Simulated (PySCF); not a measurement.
H₃AlCl₃N, triplet, at a GFN2-xTB geometry (such geometries of metal compounds can be far from the true shape) (a higher spin typed on purpose: for a closed-shell molecule this is an excited state).

Input for PySCF:
```python
from pyscf import gto, scf, cc

mol = gto.M(
    atom='''
Al    0.449954    0.596772   -0.088635
Cl    2.384415   -0.057483    0.409846
Cl   -0.939045   -0.578114    1.263902
Cl   -1.918077    0.927143   -0.657885
N     0.221671   -1.183549   -1.547039
H    -0.723453   -1.339710   -1.888853
H     0.522444   -2.021059   -1.050351
H     0.835925   -1.068703   -2.348938
''',
    basis='sto-3g',
    charge=0,
    spin=2,
    verbose=4,
)

mf = scf.UHF(mol)
mf.kernel()

mycc = cc.CCSD(mf)
mycc.kernel()
et = mycc.ccsd_t()
print('E(CCSD(T)) = %.10f' % (mycc.e_tot + et))
```

Question: What SCF-reference <S^2> does CCSD(T)/STO-3G in PySCF give?

Answer: 2.004

Question: What number of basis functions does CCSD(T)/STO-3G give?

Answer: 44

Question: Estimate the total energy that CCSD(T)/STO-3G returns for this input.

Answer: -1658.4571 Eh

Question: What SCF-reference Mulliken (on the basis functions themselves) charges in atom order does CCSD(T)/STO-3G give?

Answer: Al1 0.98, Cl2 -0.55, Cl3 -0.40, Cl4 -0.19, N5 -0.50, H6 0.22, H7 0.22, H8 0.21

Question: What SCF-reference dipole moment does CCSD(T)/STO-3G give?

Answer: 5.43 D

These values belong to the state on which the SCF converged, which isn't shown to be the lowest.
